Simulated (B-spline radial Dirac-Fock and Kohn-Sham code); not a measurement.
# Auger decay of the 3p1/2 hole in Th⁴⁺

System: Th⁴⁺, configuration [Xe] 4f14 5d10 6s2 6p6.

Calculated with a radial B-spline solver, using independent-particle radiative and Coulomb Auger rates from relativistic LDA hole-state orbitals, with Dirac-Fock energies. Kinetic energies are configuration averages from the vacuum level; the two-hole energies are estimated from single-hole states.

```tsv
transition	kinetic energy (eV)	width (meV)	share (%)
M2-M4N2	70.81	828	5.8
M2-M5N2	228.8	923	6.5
M2-M4N3	278.2	615	4.3
M2-M3N6	346.8	486	3.4
M2-M3N7	357.3	407	2.8
M2-M4N4	533.8	281	2.0
M2-M4N5	570.7	418	2.9
M2-M4N6	909.2	2620	18.3
M2-M4N7	917.0	4120	28.8
M2-N2N5	2893.5	237	1.7
```

Coster-Kronig rates are the weakest part of this model and often come out 1.5 to 2.5 times too large. The listed channels hold 76 % of the non-radiative rate. Summed by principal shells, of 14.3 eV in all: MMN 79.7 %, MNN 9.1 %, MMO 7.4 %, MNO 2.2 %, MMP 1.1 %, MNP 0.3 %.
